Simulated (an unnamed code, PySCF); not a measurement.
Stretching the B1–Cl4 bond in BClH2 (SMILES BCl) (multiplicity 1 held, fragments rigid). Energies count from the point at 1.742 Å.
Geometry at that point (charge 0, multiplicity 1):
```xyz
4

B     -0.01675    -0.39901    -1.11834
H     -1.06560    -0.49000    -1.66306
H      1.01635    -0.68324    -1.62530
Cl     0.00782     0.18637     0.52236
```

R- and RO- levels are restricted; in cc, def2 and unpolarised 6-31G sets they are followed outwards from rest. U- levels take the lowest unrestricted solution at each point, which mixes spins at long bonds. Active spaces are followed from a long bond inwards. Curves can end on different states.

Correlated levels freeze the cores. Rows in 6-31G* carry no dispersion term and start afresh at each structure (6-31G* with six Cartesian d functions). MP2/6-31G* freezes PySCF's default core.

Codes used: unnamed code (Gaussian orbitals); PySCF for 6-31G* rows.

| level | energy at R = 5.575 Å (kcal/mol) |
|---|---|
| R-HF/cc-pV(T+d)Z | 179.95 |
| U-r2SCAN/cc-pV(T+d)Z | 123.06 |
| R-wB97X-V/cc-pV(T+d)Z | 176.72 |
| R-MP2/6-31G* | 162.97 |
| U-MP2/cc-pV(T+d)Z | … |
| U-SCS-MP2/cc-pV(T+d)Z | 126.49 |
| U-CCSD/cc-pV(T+d)Z | 122.16 |
| SC-NEVPT2 on CASSCF(6,4)/cc-pV(T+d)Z | 125.31 |
| FIC-MRCISD on CASSCF(6,4)/cc-pV(T+d)Z | 122.00 |

Q: Fill in the missing entries.

A: 
- U-MP2/cc-pV(T+d)Z, energy at R = 5.575 Å (kcal/mol): 129.42

Doubts at one or more of the structures used: a restricted determinant that unrestricted orbitals would lower (R-HF/cc-pV(T+d)Z, R-wB97X-V/cc-pV(T+d)Z, R-MP2/6-31G*); a spin-contaminated determinant (U-r2SCAN/cc-pV(T+d)Z, U-MP2/cc-pV(T+d)Z, U-SCS-MP2/cc-pV(T+d)Z, U-CCSD/cc-pV(T+d)Z); active orbitals that take no part (SC-NEVPT2 on CASSCF(6,4)/cc-pV(T+d)Z, FIC-MRCISD on CASSCF(6,4)/cc-pV(T+d)Z).

The unnamed code is an electronic-structure program.
